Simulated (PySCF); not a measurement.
## O–H bond dissociation enthalpy (kJ/mol), weakest such bond computed

These are calculated values, M06-2X/def2-TZVP in PySCF (grid level 3) at geometries from PBE0-D3(BJ)/def2-SVP. Enthalpies at 298.15 K use unscaled GFN2-xTB harmonic frequencies. These were taken at the GFN2-xTB minima.

| molecule | value | site or products |
| --- | --- | --- |
| 1-cyclopropylethanol, `C[C@H](O)C1CC1` (C5H10O) | 433 | `C[C@H]([O])C1CC1` + H• |
| propylboronic acid, `CCCB(O)O` (C3H9BO2) | 457 | `CCCB([O])O` + H• |
| ethylboronic acid, `CCB(O)O` (C2H7BO2) | 458 | `CCB([O])O` + H• |
| `OB(O)C1CC1` (C3H7BO2) | 466 | `[O]B(O)C1CC1` + H• |
| dimethylsilanol, `C[SiH](C)O` (C2H8OSi) | 488 | `C[SiH](C)[O]` + H• |

Gas phase, one low conformer a species, no spin-orbit coupling; the best conformer of a species may have been missed, which can turn small differences round.

Cost: 5 timed runs behind this (inputs of 12 to 16 atoms) took 6.5 to 28 min of wall time each (median 14 min), on one thread of Arm Neoverse N1 or Arm Neoverse V1. The hosts were shared with other jobs, which can slow a run.
